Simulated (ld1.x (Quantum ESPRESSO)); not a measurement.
**Scattering properties, ultrasoft potential for Th (Z = 90)**

ld1.x (Quantum ESPRESSO) 7.5 input, shortened:

```
&input
   title='Th', zed=90., rel=1, dft='PBESOL', iswitch=3,
   config='[Rn] 5f0 6d2 7s1.75 7p0.25'
 /
 &inputp
   pseudotype=3, tm=.true., lloc=-1, rcloc=1.50,
   nlcc=.true.,
   which_augfun='PSQ', rmatch_augfun_nc=.true.
 /
8
6S  1  0   2.00   0.00  2.05  2.80  0.0
7S  2  0   1.75   0.00  2.05  2.80  0.0
6P  2  1   6.00   0.00  3.05  3.40  0.0
7P  3  1   0.25   0.00  3.05  3.40  0.0
6D  3  2   2.00   0.00  2.30  3.15  0.0
6D  3  2   0.00   1.00  2.30  3.15  0.0
5F  4  3   0.00   0.00  1.60  1.95  0.0
5F  4  3   0.00   3.30  1.60  1.95  0.0
 &test
   configts(1)='5f0 6s2 6p6 6d2 7s1.75 7p0.25'
 /
```

The phase is arctan(r·u′/u) with u = r·R(r), unwrapped; energies in Ry, scanned from -5 to 5 Ry. A pole is an energy at which the radial function vanishes at the test radius. The pseudo phase is shifted by a multiple of π to meet the all-electron one at the reference energy, and phase errors are pseudo minus all-electron; the curves can meet again beyond the range given. Levels narrower than the energy grid can be missing from the lists of poles.

**Question.** For each channel, where are the poles, and over which energies does the pseudopotential scatter like the atom?

**Answer.**

| channel | radius (bohr) | reference energy (Ry) | poles, all-electron | poles, pseudo | unbroken range about the reference energy with phases within 0.05 rad | phase error 1 Ry above the reference energy (rad) |
| --- | --- | --- | --- | --- | --- | --- |
| s | 3.69 | -0.34 | -3.39, 0.93 | -3.39, 0.97 | below 2.3 | +0.004 |
| p | 3.69 | -0.10 | -1.68, 2.10 | -1.67 | -1.8 to 0.1 | +1.208 |
| d | 3.69 | -0.25 | 0.20, 3.98 | 0.20, 2.08, 4.46 | below 1.6 | -0.000 |
| f | 3.69 | -0.31 | -0.26, 2.45 | -0.26, 2.45 | below 4.3 | -0.003 |

Note: ghost state, extra bound levels that the all-electron valence spectrum of the same l lacks: s at -106.4 eV (p not tested). A true bound ghost makes a file unfit for plane-wave use. Its overlap operator is not positive definite in a basis up to 400 Ry (lowest eigenvalue p -0.53), so the file is unfit for use: the generalised eigenproblem breaks down once the basis is large enough, and its test numbers describe a broken file.

Phases in the s channel:

```json
{"E (Ry)": "-5.00", "all-electron": "1.439", "pseudo": "1.439"}
{"E (Ry)": "-4.74", "all-electron": "1.434", "pseudo": "1.434"}
{"E (Ry)": "-4.48", "all-electron": "1.429", "pseudo": "1.429"}
{"E (Ry)": "-4.22", "all-electron": "1.423", "pseudo": "1.423"}
{"E (Ry)": "-3.96", "all-electron": "1.415", "pseudo": "1.416"}
{"E (Ry)": "-3.70", "all-electron": "1.404", "pseudo": "1.404"}
{"E (Ry)": "-3.44", "all-electron": "1.296", "pseudo": "1.296"}
{"E (Ry)": "-3.18", "all-electron": "-1.729", "pseudo": "-1.729"}
{"E (Ry)": "-2.92", "all-electron": "-1.746", "pseudo": "-1.746"}
{"E (Ry)": "-2.66", "all-electron": "-1.760", "pseudo": "-1.760"}
{"E (Ry)": "-2.40", "all-electron": "-1.776", "pseudo": "-1.776"}
{"E (Ry)": "-2.14", "all-electron": "-1.795", "pseudo": "-1.794"}
{"E (Ry)": "-1.88", "all-electron": "-1.819", "pseudo": "-1.818"}
{"E (Ry)": "-1.62", "all-electron": "-1.852", "pseudo": "-1.851"}
{"E (Ry)": "-1.36", "all-electron": "-1.899", "pseudo": "-1.899"}
{"E (Ry)": "-1.10", "all-electron": "-1.977", "pseudo": "-1.976"}
{"E (Ry)": "-0.84", "all-electron": "-2.124", "pseudo": "-2.123"}
{"E (Ry)": "-0.58", "all-electron": "-2.494", "pseudo": "-2.494"}
{"E (Ry)": "-0.32", "all-electron": "-3.478", "pseudo": "-3.478"}
{"E (Ry)": "-0.06", "all-electron": "-4.224", "pseudo": "-4.223"}
{"E (Ry)": "0.20", "all-electron": "-4.483", "pseudo": "-4.481"}
{"E (Ry)": "0.46", "all-electron": "-4.601", "pseudo": "-4.598"}
{"E (Ry)": "0.72", "all-electron": "-4.671", "pseudo": "-4.667"}
{"E (Ry)": "0.98", "all-electron": "-4.720", "pseudo": "-4.714"}
{"E (Ry)": "1.24", "all-electron": "-4.760", "pseudo": "-4.752"}
{"E (Ry)": "1.50", "all-electron": "-4.797", "pseudo": "-4.785"}
{"E (Ry)": "1.76", "all-electron": "-4.835", "pseudo": "-4.817"}
{"E (Ry)": "2.02", "all-electron": "-4.880", "pseudo": "-4.852"}
{"E (Ry)": "2.28", "all-electron": "-4.939", "pseudo": "-4.894"}
{"E (Ry)": "2.54", "all-electron": "-5.033", "pseudo": "-4.948"}
{"E (Ry)": "2.80", "all-electron": "-5.212", "pseudo": "-5.028"}
{"E (Ry)": "3.06", "all-electron": "-5.681", "pseudo": "-5.165"}
{"E (Ry)": "3.32", "all-electron": "-6.729", "pseudo": "-5.454"}
{"E (Ry)": "3.58", "all-electron": "-7.328", "pseudo": "-6.154"}
{"E (Ry)": "3.84", "all-electron": "-7.543", "pseudo": "-6.992"}
{"E (Ry)": "4.10", "all-electron": "-7.645", "pseudo": "-7.370"}
{"E (Ry)": "4.36", "all-electron": "-7.705", "pseudo": "-7.535"}
{"E (Ry)": "4.62", "all-electron": "-7.745", "pseudo": "-7.624"}
{"E (Ry)": "4.88", "all-electron": "-7.775", "pseudo": "-7.680"}
```

The run behind this took 2.2 s (wall time) on one thread (processor not recorded).
